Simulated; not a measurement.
Reactions of `CC(Cl)OCF`.

Computed with an electronic-structure code on PBE0-D4/def2-TZVP structures; ΔE is electronic, products minus reactants. CCSD(T)/CBS is the MP2 limit (def2-TZVPP, def2-QZVPP) plus CCSD(T) − MP2 in def2-TZVPP, frozen cores. This one scheme is used for every species, atoms too. For atomizations the MP2-based limit and the directly extrapolated one differ by several kJ/mol either way, and by 10 to 25 for some Ge, Se and Sn compounds, so smaller differences from it don't rank the levels. No spin–orbit coupling; open shells (•) take unrestricted orbitals. Spin–orbit coupling would lower the free atoms: a little for C, Cl, F, O. Elements past krypton have def2 core potentials. For Sn outer-core shells are correlated without core-valence functions, so the limit isn't a true one: a few kJ/mol of doubt a bond, and 10 to 20 or more in all where bonds break to atoms. Each species was taken in one conformer, which may not be the lowest. Close contacts that the SMILES don't draw, and that count in the energies: Cl···B 2.13 Å in `BC(C)Cl`.

Question: Order these by ΔE at CCSD(T)/CBS, lowest first. (An estimate is asked.)
A. `CC(Cl)OCF` → `[CH]F` + `CC(O)Cl`
B. `CC(Cl)OCF` + H₂ → `CCOCF` + HCl
C. `CC(Cl)OCF` + NH₃ → `NCF` + `CC(O)Cl`
D. `CC(Cl)OCF` → 3 C• + Cl• + F• + 6 H• + O•
E. `CC(Cl)OCF` + `[SH][SnH2][Cl]` → `FC[S][SnH2][Cl]` + `CC(O)Cl`
F. `CC(Cl)OCF` → `COC(F)CCl`
G. `CC(Cl)OCF` + BH₃ → `BC(C)Cl` + `OCF`
H. `CC(Cl)OCF` + H–F → `FCOC(F)Cl` + CH₄

Answer: G (-70.9 kJ/mol), B (-58.6 kJ/mol), C (-3.0 kJ/mol), E (+8.0 kJ/mol), F (+18.3 kJ/mol), H (+43.5 kJ/mol), A (+364.6 kJ/mol), D (+4584.1 kJ/mol).

Largest T1 diagnostic: 0.018, for `[CH]F`.

Wall times of runs on species here (2 to 12 atoms): PBE0-D4/def2-TZVPP single point (17 runs), 0.05 to 7 s each; PBE0-D4/def2-TZVP relaxation (17 runs), 0.15 to 91 s each; CCSD(T)/def2-TZVPP single point (17 runs), 0.1 s to 8 min each; PBE0-D4/def2-TZVP vibrational analysis (15 runs), 0.15 s to 4.3 min each. They ran on 2 to 4 threads of various AMD EPYC, Arm Neoverse and Intel Xeon processors (where recorded). Some hosts were shared with other jobs. The program was a development build.
